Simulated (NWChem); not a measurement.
System: GaNH6O2; SMILES of its parts N.[GaH]([OH])[OH]

Here is an NWChem input.

```
start job
memory heap 200 mb stack 900 mb global 1100 mb
geometry units angstroms noautoz
  Ga     0.262717     0.048848    -0.426573
  H      0.432868     0.028337    -1.987767
  O      0.490949     1.597347     0.504759
  H      1.220978     1.563732     1.129159
  O      0.628201    -1.425633     0.576576
  H      1.182949    -2.077713     0.140389
  N     -1.786249     0.067955     0.031561
  H     -1.942167    -0.747804     0.625283
  H     -2.485631     0.086375    -0.708295
  H     -1.867447     0.910941     0.603944
end
basis spherical
  Ga library pcseg-1
  H library pcseg-1
  O library pcseg-1
  N library pcseg-1
end
dft
  xc b3lyp
  iterations 150
  mulliken
end
task dft energy
```

Output (shortened):

```
             Northwest Computational Chemistry Package (NWChem) 7.3.0
             --------------------------------------------------------

 C1  symmetry detected

                             Geometry "geometry" -> ""
                             -------------------------

 Output coordinates in angstroms (scale by  1.889725989 to convert to a.u.)

  No.       Tag          Charge          X              Y              Z
 ---- ---------------- ---------- -------------- -------------- --------------
    1 Ga                  31.0000     0.19851688    -0.11275433    -0.36103986
    2 H                    1.0000     0.27026953    -0.19447224    -1.92784314
    3 O                    8.0000     1.16145701     1.14274531     0.54106061
    4 H                    1.0000     1.81903604     0.76736487     1.13319828
    5 O                    8.0000    -0.11930020    -1.59801882     0.64243529
    6 H                    1.0000     0.04878386    -2.42887238     0.19006059
    7 N                    7.0000    -1.58413586     0.85219911     0.18625127
    8 H                    1.0000    -2.07492885     0.19658594     0.79581882
    9 H                    1.0000    -2.22679398     1.20102885    -0.52238808
   10 H                    1.0000    -1.23869344     1.63054341     0.75166306

 Effective nuclear repulsion energy (a.u.)     313.1828053947

                                 NWChem DFT Module
                                 -----------------

 Summary of "ao basis" -> "ao basis" (spherical)
 ------------------------------------------------------------------------------
       Tag                 Description            Shells   Functions and Types
 ---------------- ------------------------------  ------  ---------------------
 Ga                         pcseg-1                 11       27   5s4p2d
 H                          pcseg-1                  3        5   2s1p
 O                          pcseg-1                  6       14   3s2p1d
 N                          pcseg-1                  6       14   3s2p1d

            General Information
            -------------------
          SCF calculation type: DFT
          Wavefunction type:  closed shell.
          No. of atoms     :    10
          No. of electrons :    60
           Alpha electrons :    30
            Beta electrons :    30
          Charge           :     0
          Spin multiplicity:     1
          Use of symmetry is: off; symmetry adaption is: off
          Maximum number of iterations: 150
          AO basis - number of functions:    99
                     number of shells:    47
          Convergence on energy requested:  1.00D-06
          Convergence on density requested:  1.00D-05
          Convergence on gradient requested:  5.00D-04

              XC Information
              --------------
                         B3LYP Method XC Potential
                     Hartree-Fock (Exact) Exchange  0.200
                        Slater Exchange Functional  0.800 local
                    Becke 1988 Exchange Functional  0.720 non-local
              Lee-Yang-Parr Correlation Functional  0.810
                  VWN I RPA Correlation Functional  0.190 local

             Grid Information
             ----------------
          Grid used for XC integration:  medium
          Radial quadrature: Mura-Knowles
          Angular quadrature: Lebedev.
          Tag              B.-S. Rad. Rad. Pts. Rad. Cut. Ang. Pts.
          ---              ---------- --------- --------- ---------
          Ga                  1.30      112          10.0       590
          H                   0.35       45          12.0       434
          O                   0.60       49          10.0       434
          N                   0.65       49          10.0       434
          Grid pruning is: on
          Number of quadrature shells:   529
          Spatial weights used:  Erf1

      Superposition of Atomic Density Guess
      -------------------------------------

 Sum of atomic energies:       -2129.71108849

      Non-variational initial energy
      ------------------------------

 Total energy =   -2130.877630
 1-e energy   =   -3590.273856
 2-e energy   =    1146.213420
 HOMO         =      -0.388940
 LUMO         =       0.006985

     ---------------------------------------------
      Total Density - Mulliken Population Analysis
     ---------------------------------------------

    Atom       Charge   Shell Charges
 -----------   ------   -------------------------------------------------------
    1 Ga  31    29.77   2.00  2.00  2.00  0.67  0.24  6.00  5.98  0.54  0.23 10.03  0.09
    2 H    1     1.10   0.69  0.41  0.00
    3 O    8     9.05   2.00  0.93  0.88  3.22  2.02  0.00
    4 H    1     0.64   0.54  0.04  0.05
    5 O    8     9.05   2.00  0.93  0.88  3.22  2.02  0.00
    6 H    1     0.64   0.54  0.04  0.05
    7 N    7     7.65   2.00  0.84  0.62  2.53  1.65  0.01
    8 H    1     0.70   0.60  0.07  0.03
    9 H    1     0.70   0.60  0.07  0.03
   10 H    1     0.70   0.60  0.07  0.03

   convergence    iter        energy       DeltaE   RMS-Dens  Diis-err
 ---------------- ----- ----------------- --------- --------- ---------
 d= 0,ls=0.0,diis     1  -2133.4150342656 -2.45D+03  1.88D-02  1.21D+00
 d= 0,ls=0.0,diis     2  -2133.2065378357  2.08D-01  1.21D-02  3.42D+00
 d= 0,ls=0.0,diis     3  -2133.5437636921 -3.37D-01  1.26D-03  3.17D-02
 d= 0,ls=0.0,diis     4  -2133.5464370456 -2.67D-03  4.98D-04  3.45D-03
 d= 0,ls=0.0,diis     5  -2133.5467297044 -2.93D-04  1.61D-04  8.47D-04
  Resetting Diis
 d= 0,ls=0.0,diis     6  -2133.5468102969 -8.06D-05  4.53D-05  3.34D-05
 d= 0,ls=0.0,diis     7  -2133.5468133671 -3.07D-06  3.05D-05  4.64D-06
 d= 0,ls=0.0,diis     8  -2133.5468124905  8.77D-07  1.96D-05  1.38D-05
 d= 0,ls=0.0,diis     9  -2133.5468138234 -1.33D-06  2.23D-06  1.10D-07
 d= 0,ls=0.0,diis    10  -2133.5468138341 -1.07D-08  5.30D-07  6.40D-09

         Total DFT energy =    -2133.546813834110
      One electron energy =    -3595.714743365437
           Coulomb energy =     1250.534518281845
    Exchange-Corr. energy =     -101.549394145188
 Nuclear repulsion energy =      313.182805394670

 Numeric. integr. density =       59.999977398072

                       DFT Final Molecular Orbital Analysis
                       ------------------------------------

 Vector   28  Occ=2.000000D+00  E=-2.915355D-01
              MO Center=  2.4D-01, -6.6D-01,  2.3D-01, r^2= 3.2D+00
   Bfn.  Coefficient  Atom+Function         Bfn.  Coefficient  Atom+Function
  ----- ------------  ---------------      ----- ------------  ---------------
    57      0.422722   5 O  pz               60      0.308438   5 O  pz
    36      0.203789   3 O  px               28      0.192036   2 H  s
    38     -0.192567   3 O  pz               55     -0.167227   5 O  px
    41     -0.155023   3 O  pz               29      0.146598   2 H  s
    39      0.142897   3 O  px               56     -0.139141   5 O  py

 Vector   29  Occ=2.000000D+00  E=-2.685260D-01
              MO Center=  1.6D-01, -8.9D-01,  5.6D-01, r^2= 2.6D+00
   Bfn.  Coefficient  Atom+Function         Bfn.  Coefficient  Atom+Function
  ----- ------------  ---------------      ----- ------------  ---------------
    55      0.520314   5 O  px               58      0.393209   5 O  px
    37      0.284728   3 O  py               40      0.217241   3 O  py
    57      0.180863   5 O  pz               60      0.135599   5 O  pz
    36      0.115915   3 O  px               39      0.092779   3 O  px
    18      0.086047   1 Ga d -2             73      0.075395   7 N  s

 Vector   30  Occ=2.000000D+00  E=-2.612659D-01
              MO Center=  7.9D-01,  6.2D-01,  1.3D-01, r^2= 2.8D+00
   Bfn.  Coefficient  Atom+Function         Bfn.  Coefficient  Atom+Function
  ----- ------------  ---------------      ----- ------------  ---------------
    38      0.415197   3 O  pz               36     -0.342677   3 O  px
    41      0.302810   3 O  pz               39     -0.262333   3 O  px
    29      0.217507   2 H  s                28      0.209952   2 H  s
    57      0.186028   5 O  pz               60      0.132039   5 O  pz
    73     -0.115904   7 N  s                20     -0.112644   1 Ga d  0

 Vector   31  Occ=0.000000D+00  E= 4.984692D-03
              MO Center= -1.7D+00,  8.5D-01,  1.1D-01, r^2= 5.0D+00
   Bfn.  Coefficient  Atom+Function         Bfn.  Coefficient  Atom+Function
  ----- ------------  ---------------      ----- ------------  ---------------
    73      1.074132   7 N  s                91     -0.780407   9 H  s
    86     -0.542433   8 H  s                96     -0.448928  10 H  s
    29      0.229597   2 H  s                48     -0.220345   4 H  s
    72      0.218822   7 N  s                54      0.197112   5 O  s
    35      0.195871   3 O  s                77     -0.194780   7 N  px

 Vector   32  Occ=0.000000D+00  E= 2.764409D-02
              MO Center=  7.4D-01, -6.7D-01, -3.1D-01, r^2= 5.2D+00
   Bfn.  Coefficient  Atom+Function         Bfn.  Coefficient  Atom+Function
  ----- ------------  ---------------      ----- ------------  ---------------
    15      0.548415   1 Ga px                5      0.494599   1 Ga s
    29     -0.426000   2 H  s                16     -0.387648   1 Ga py
    54     -0.384584   5 O  s                67      0.327102   6 H  s
    91     -0.312810   9 H  s                48      0.250460   4 H  s
    35     -0.247103   3 O  s                73      0.193978   7 N  s

[...]
```

Level: B3LYP/pcseg-1. Coordinates come from a PBE0/def2-SVP optimisation. B3LYP is NWChem's, with the RPA form of VWN correlation.
